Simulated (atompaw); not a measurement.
LDA (PW92) PAW (atompaw) dataset for Np (Z = 93), scalar-relativistic all-electron reference.

Np, PAW, made with atompaw 4.2.0.5 (LDA (PW92), scalar-relativistic). Core [Xe] 4f14 5d10, reference 5f4 6s2 6p6 6d1 7s1.5 7p0.5. Waves: 6s (bound): rc 2.55 bohr; 7s (bound): rc 3.00 bohr; 6p (bound): rc 3.00 bohr; 7p (bound): rc 3.00 bohr; 6d (bound): rc 3.00 bohr; 6d channel at 4.4 Ry: rc 3.00 bohr; 5f (bound): rc 2.05 bohr; 5f channel at 1.1 Ry: rc 2.05 bohr. Local part: troulliermartins scheme with l = 4 at 0 Ry, radius 1.95 bohr. Core correction: smooth core density matched at 2.40 bohr. Augmentation charge: besselshape compensation charge, radius 2.40 bohr; PAW radius 3.00 bohr; waves and projectors: custom rrkj vanderbiltortho.

Q: Does this generation succeed?

A: No. atompaw 4.2.0.5 stopped with "atompaw: The overlap operator has at least one negative eigenvalue!": the overlap operator built from these waves and projectors is not positive definite.

Cost: the atompaw run behind this lasted 15 s of wall time on one thread (processor not recorded).
